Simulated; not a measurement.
A geometry optimisation was started from the structure below. C2H7FSi (intended: SMILES CC[SiH2]F), positions of C2 and Si3 exchanged.

```xyz
11

C     -1.2863    -0.5329    -0.0178
C      1.4458     0.0951     0.1057
Si    -0.3336     0.6539    -0.0738
F      1.8444    -0.9424    -1.1627
H     -1.1893    -1.0612     0.9547
H     -2.3316    -0.1735    -0.1227
H     -1.0710    -1.2415    -0.8460
H     -0.4493     1.1798    -1.0448
H     -0.5718     1.3613     0.7481
H      1.6125    -0.6078     1.3864
H      2.3303     1.2691     0.0729
```
Charge 0, spin multiplicity 1.

Calculation: PBE0-D3(BJ)/def2-TZVP, restricted as run.

After 11 energy evaluations the energy has fallen by 989.1 kJ/mol and it has settled into the isomer that the exchange set up, SMILES C[SiH2]CF: the bond lengths relax and no atom migrates. Against the start: Newly counted as bonds: C2–F4 (1.69 → 1.39 Å), C2–H10 (1.47 → 1.10 Å), C2–H11 (1.47 → 1.09 Å). The end point (C1): minimum.

Final geometry:
Distances (Å): C1–Si3 1.866, C1–H5 1.092, C1–H6 1.092, C1–H7 1.092, C2–Si3 1.896, C2–F4 1.395, C2–H10 1.096, C2–H11 1.095, Si3–H8 1.488, Si3–H9 1.491; angles (°): Si3–C1–H5 111.0, Si3–C1–H6 111.1, Si3–C1–H7 110.1, H5–C1–H6 108.2, H5–C1–H7 108.2, H6–C1–H7 108.2, Si3–C2–F4 110.1, Si3–C2–H10 111.3, Si3–C2–H11 111.7, F4–C2–H10 107.8, F4–C2–H11 108.0, H10–C2–H11 107.6, C1–Si3–C2 110.5, C1–Si3–H8 110.8, C1–Si3–H9 111.4, C2–Si3–H8 108.8, C2–Si3–H9 106.7, H8–Si3–H9 108.6.

Another start of this set ends 188.0 kJ/mol lower at this level (the intended structure, SMILES CC[SiH2]F; C1). Bonds are judged by distance (1.2 times the sum of covalent radii, 1.32 for bridging hydrogen, 1.5 where pieces are held stiffly; atoms across a flat four-ring of two O, N, S or halogen bridges, and doubly bridged s-block atoms, are not joined).
